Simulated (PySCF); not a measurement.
Compound: In(NCMe)Cl3, C2H3Cl3InN.
Structure used (PBE0-D3(BJ)/def2-SVP), in Å, numbered top down from 1:
```xyz
10
C2H3Cl3InN angstrom
In     0.1910    0.0422   -2.5450
N      0.0844    0.0138   -0.2303
C     -0.0131   -0.0161    0.9166
C     -0.1423   -0.0561    2.3550
H     -1.2059   -0.1194    2.6262
H      0.2893    0.8561    2.7909
H      0.3857   -0.9359    2.7493
Cl     2.5163    0.0649   -2.8235
Cl    -0.9995    2.0212   -2.9133
Cl    -0.9812   -1.9474   -2.9214
```

The closed-shell ground state was solved at several levels (PySCF, density fitting, gas phase). Atoms past krypton carry effective core potentials; spin–orbit coupling is left out.

```json
{"level": "PBE0/pcSseg-1 (def2-TZVP on In)", "basis functions": "188", "HOMO (eV)": "-8.51", "LUMO (eV)": "-1.62", "gap (eV)": "6.89", "dipole (D)": "9.41"}
{"level": "wB97X-D/def2-SVPD", "basis functions": "197", "HOMO (eV)": "-10.42", "LUMO (eV)": "-0.12", "gap (eV)": "10.30", "dipole (D)": "9.45"}
```

Problem. What might wB97X-D/pcSseg-1 (def2-TZVP on In) (188 basis functions) give for the same quantities?

Solution. HOMO -10.45 eV, LUMO 0.04 eV, gap 10.49 eV, dipole 9.49 D.

Problem. Over all these levels, which gives the widest orbital gap and which the narrowest?

Solution. wB97X-D/pcSseg-1 (def2-TZVP on In) (range-separated hybrid) has the widest, 10.49 eV, and PBE0/pcSseg-1 (def2-TZVP on In) (global hybrid, 25 % exact exchange) the narrowest, 6.89 eV. The two share the basis. From the narrowest to the widest the HOMO moves by -1.94 eV and the LUMO by +1.66 eV.

Problem. How far do the dipole and the HOMO energy spread over the levels?

Solution. The dipole runs from 9.41 to 9.49 D (mean 9.45 D) and the HOMO from -10.45 to -8.51 eV.

Wall-clock times with 10 atoms in the input: PBE0/pcSseg-1 In:def2-TZVP NMR shielding, 36 s; wB97X-D/pcSseg-1 In:def2-TZVP NMR shielding, 38 s; TDDFT wB97X-D/def2-SVPD, 5.3 min. They ran on one thread of Arm Neoverse V1. Each time covers all that its run computed. The hosts were shared with other jobs, which can slow a run.
